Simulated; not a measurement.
The numbers below are computed, except where a source is named.
Ionisation of Np, [Rn] 5f4 6d1 7s2, to Np+, [Rn] 5f4 6d1 7s1, under several functionals. Scalar-relativistic Kohn-Sham, spin-polarised, spherical densities, point nucleus; open shells are filled with parallel spins first (spin-orbit coupling, left out, can overturn this in heavy ions); a radial shooting solver on a logarithmic mesh with Libxc functionals.

functional         E(Np) (hartree)  Exc (hartree)  IE (eV)  -e(HOMO) (eV)  <r> HOMO (bohr)  IE error (eV)
RPBE                   -28768.1722      -482.0302    6.047          2.616            3.146         -0.218
exchange-only B88      -28763.6428      -477.4093    5.256          2.045            3.214         -1.010
OLYP                   -28776.7053      -490.8699    5.928          2.424            3.115         -0.337
PBEsol                 -28760.4449      -474.3538    6.103          2.676            3.133         -0.162

NIST Atomic Spectra Database: 6.266 eV (measured). Closest: PBEsol. The Delta-SCF values span 0.85 eV, the total energies 16.26 hartree. The highest occupied level is 6d. Open shells are spherical and high-spin; term and fine-structure splittings are not resolved. Spin-orbit splitting is averaged out at the scalar-relativistic level.

Timing: 8 timed runs behind this needed 0.29 to 0.31 s of wall time each (median 0.3 s), on one thread (processor not recorded).
